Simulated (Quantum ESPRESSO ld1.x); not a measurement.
Neutral mendelevium, configuration [Rn] 5f13 7s1 7f1 (not the ground configuration). Method: non-relativistic Kohn-Sham, LDA (Slater exchange, Perdew-Zunger correlation), spin-polarised, spherical densities, point nucleus; open shells are filled with parallel spins first; relativity is left out, which matters for an element this heavy; computed with ld1.x of Quantum ESPRESSO 7.5.

Normalised radial functions P(r) = r R(r), r in bohr:

```
   r/bohr * 7f up (the largest magnitude, 0.23, reaches the edge; | marks zero)
 0.001572                             *
 0.002781                             *
 0.004966                             *
 0.008781                             *
  0.01568                             *
  0.02773                             *
  0.04953                             *
  0.08759                             *
   0.1564                             |*
   0.2766                             |*
    0.494                            *|
   0.8736                           * |
     1.56                             *
    2.759                             |   *
    4.928                             |           *
    8.714                             |                  *
    15.56                             |    *
    27.52  *                          |
    49.15                         *   |
    86.91                             *
```

7f up: eigenvalue -0.387 eV, 3 radial nodes at r = 0.354, 1.47, 17.3 bohr, <r> = 26.8 bohr, 90 % of the charge inside 37.8 bohr.

Time and hardware: the run behind this took 1.7 s (wall time) on one thread (processor not recorded).
